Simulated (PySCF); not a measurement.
C4H12Al2Cl2, neutral, multiplicity 1. Atoms are numbered in the order given.

```xyz
20

Al     1.6500     0.0000     0.0014
Al    -1.6500     0.0000     0.0014
Cl     0.0000    -1.6460    -0.0088
C      2.4796     0.0000     1.7603
H      3.1191     0.8876     1.8997
H      1.7299     0.0000     2.5673
H      3.1191    -0.8876     1.8997
C      2.5027     0.0000    -1.7464
H      3.1441     0.8876    -1.8773
H      3.1441    -0.8876    -1.8773
H      1.7637     0.0000    -2.5632
Cl     0.0000     1.6460    -0.0088
C     -2.4796     0.0000     1.7603
H     -3.1191     0.8876     1.8997
H     -3.1191    -0.8876     1.8997
H     -1.7299     0.0000     2.5673
C     -2.5027     0.0000    -1.7464
H     -3.1441     0.8876    -1.8773
H     -1.7637     0.0000    -2.5632
H     -3.1441    -0.8876    -1.8773
```
Charge 0, spin multiplicity 1.

Geometry optimised at PBE0-D3(BJ)/def2-SVP. The isomer is the one that the SMILES or the coordinates give; other isomers of the formula were not compared.

All values below come from PBE/pcSseg-1 (PySCF).

GIAO shieldings, no solvent; atoms alike by connectivity are averaged. δ = σ(ref) − σ: ³⁵Cl against HCl (σ = 936.5 ppm); ¹³C against TMS (σ = 182.0 ppm); ¹H against TMS (σ = 31.49 ppm), references at their B3LYP-D3(BJ)/def2-TZVP geometries, non-relativistic (without spin–orbit terms, shifts of atoms bonded to Cl or Br come out too high).

```csv
nucleus,atoms,count,δ (ppm)
³⁵Cl,"Cl3, Cl12",2,64.2
¹³C,"C4, C8, C13, C17",4,-4.7
¹H,"H5, H6, H7, H9, H10, H11, H14, H15, H16, H18, H19, H20",12,-0.01
```
